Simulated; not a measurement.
Values are calculated unless marked as measured or tabulated.
Neutral curium inside a hard spherical wall (all orbitals vanish at R), configuration held at [Rn] 5f7 6d1 7s2 and not refilled when levels cross. Level of theory: scalar-relativistic Kohn-Sham, LDA (Slater exchange, VWN5 correlation), spin-polarised, spherical densities, finite nucleus; open shells are filled with parallel spins first (spin-orbit coupling, left out, can overturn this in heavy ions); Fermi nuclear charge, rms radius 5.8153 fm (a radial shooting solver on a logarithmic mesh with Libxc functionals). Eigenvalues in eV for spin up, with the zero of energy where the potential of the charges vanishes at infinity; a dash marks a level that is unbound or too diffuse for the functional's potential to be trusted. A positive occupied level is held by the wall or, in an anion where self-interaction has pushed it up, behind a barrier. The pressure on the wall is -dE/dV.

R (bohr)	E (hartree)	kinetic (hartree)	e(6p)	e(5f)	e(7s)	e(6d)	e(7p, empty)	e(7d, empty)	pressure (GPa)
free	-31184.3666	37302.102	-27.107	-8.226	-4.956	-2.612	-1.281	-	0
15	-31184.3666	37302.102	-27.106	-8.224	-4.955	-2.611	-1.269	1.173	0.000100
12	-31184.3664	37302.105	-27.085	-8.204	-4.940	-2.592	-1.201	1.894	0.00360
10	-31184.3649	37302.119	-26.989	-8.106	-4.865	-2.507	-0.983	3.015	0.0414
7	-31184.3297	37302.352	-25.995	-7.088	-3.924	-1.572	0.972	8.488	1.79
5	-31184.0676	37303.602	-23.074	-3.966	0.446	1.752	8.613	23.188	31.0
4	-31183.3827	37306.609	-19.076	0.559	9.247	7.233	22.393	44.690	187
2.5	-31173.8622	37344.687	11.296	31.219	90.627	51.257	127.90	178.64	7570
2	-31154.5115	37413.784	59.133	68.237	211.58	117.34	269.93	341.83	39700
1.5	-31078.2597	37665.245	225.26	167.35	568.52	323.15	668.85	773.46	314000

Cost: 10 timed runs behind this took 0.38 to 0.48 s of wall time each (median 0.41 s), on one thread (processor not recorded).
